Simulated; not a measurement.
# Nudged elastic band run: CH$_{5}$AlOSi

Input file:

```yaml
crystal:
  periodic: [false, false, false]
  atoms:
    - { symbol: C, position_ang: [-0.182055, 1.584384, -1.280876] }
    - { symbol: Al, position_ang: [-0.146532, 0.048919, -0.083952] }
    - { symbol: O, position_ang: [1.170604, -0.688491, 0.806886] }
    - { symbol: Si, position_ang: [-0.072902, -1.757622, 1.334873] }
    - { symbol: H, position_ang: [0.53608, 1.435805, -2.105417] }
    - { symbol: H, position_ang: [0.122944, 2.49349, -0.73454] }
    - { symbol: H, position_ang: [-1.178169, 1.760524, -1.715341] }
    - { symbol: H, position_ang: [0.147659, -3.18614, 0.949478] }
    - { symbol: H, position_ang: [-0.309128, -1.73707, 2.81179] }
basis:
  gaussian: { orbitals: def2-SVP }
hamiltonian:
  xc: b3lyp
  dispersion: d4
neb:
  order_check: false
  images: 9
  f_tol: 0.03
  max_iterations: 23
  initial_path: idpp
  final_atoms:
    - { symbol: C, position_ang: [-0.16702413, 1.63383183, -1.21920257] }
    - { symbol: Al, position_ang: [-0.12445766, 0.12165294, 0.0069781] }
    - { symbol: O, position_ang: [0.99727656, -1.21798707, 0.14652097] }
    - { symbol: Si, position_ang: [-0.04538644, -1.67306798, 1.44039255] }
    - { symbol: H, position_ang: [0.74336851, 2.24490716, -1.09397075] }
    - { symbol: H, position_ang: [-1.04262784, 2.28238078, -1.06205638] }
    - { symbol: H, position_ang: [-0.183887, 1.27282144, -2.26181015] }
    - { symbol: H, position_ang: [-0.71183833, -2.99845678, 1.24807881] }
    - { symbol: H, position_ang: [0.62307733, -1.71228332, 2.77797044] }
```

Run as:

```bash
$ dft run input.yaml --threads 1 --pin off --max-ram 2048MiB --backend cpu --events-out ev --progress --plain --runs-dir out
```

Output, in part (warnings, iteration lines, the closing report on the highest movable image, with atoms numbered from 0):

```
NEB end point (image 0): max|allowed force component| = 5.717e-3 eV/Å (the criterion of neb.relax_end_points is 1.000e-2)
NEB end point (image 10): max|allowed force component| = 6.594e-3 eV/Å (the criterion of neb.relax_end_points is 1.000e-2)
NEB iter   1: max|band force component| = 4.289e-1 eV/Å  barrier→ = 0.0153 eV  barrier← = 0.0153 eV  CI = image 5  Δτ_max = 0.0525 Å  (275 SCF iters)
NEB iter   2: max|band force component| = 1.468e-1 eV/Å  barrier→ = 0.0029 eV  barrier← = 0.0029 eV  CI = image 5  Δτ_max = 0.0158 Å  (226 SCF iters)
NEB iter   3: max|band force component| = 1.022e-1 eV/Å  barrier→ = -0.0000 eV  barrier← = -0.0000 eV  CI = image 9  Δτ_max = 0.0047 Å  (217 SCF iters)
NEB iter   4: max|band force component| = 2.219e-2 eV/Å  barrier→ = -0.0000 eV  barrier← = -0.0001 eV  CI = image 9  Δτ_max = 0.0000 Å  (433 SCF iters)
Total energy: -17635.31971909 eV, -648.0860460275 hartree
Atom 0 at    -0.155044     1.654817    -1.191932 Å, force     0.001319    -0.000182     0.001960 eV/Å
Atom 1 at    -0.122965     0.122035     0.008440 Å, force     0.004165    -0.003364     0.001056 eV/Å
Atom 2 at     1.011914    -1.206326     0.153310 Å, force    -0.008595     0.003338     0.004181 eV/Å
Atom 3 at    -0.060566    -1.699572     1.408607 Å, force     0.005365     0.003465    -0.005579 eV/Å
Atom 4 at     0.828883     2.154205    -1.191530 Å, force    -0.001119     0.000435    -0.001375 eV/Å
Atom 5 at    -0.922313     2.394461    -0.915403 Å, force     0.000282    -0.000390    -0.000306 eV/Å
Atom 6 at    -0.357513     1.320143    -2.223987 Å, force    -0.000400    -0.000750    -0.001026 eV/Å
Atom 7 at    -0.706314    -3.027937     1.172878 Å, force    -0.001591    -0.001841    -0.001664 eV/Å
Atom 8 at     0.572419    -1.758025     2.762518 Å, force     0.000575    -0.000711     0.002753 eV/Å
Dipole moment:    -0.262382     0.443900    -0.144281 e Å
```

The run converged. The highest image is an end point: on this band no image between the ends rises above it.

Final band (atoms are numbered from 1 in the order of the input):

```csv
image,path coordinate (Å),energy (eV),dihedral H7–C1–Al2–O3 (°)
0,0.00,0.000,178
1,0.28,0.000,166
2,0.57,0.000,154
3,0.85,0.000,142
4,1.14,0.000,130
5,1.42,0.000,118
6,1.71,0.000,105
7,1.99,0.000,93
8,2.27,0.000,81
9,2.56,0.000,69
10,2.84,0.000,57
```

Run time: 5.1 min on 1 thread of Intel(R) Xeon(R) Processor @ 2.50GHz (Skylake/Cascade Lake), with other jobs on the host, peak memory 0.18 GiB.
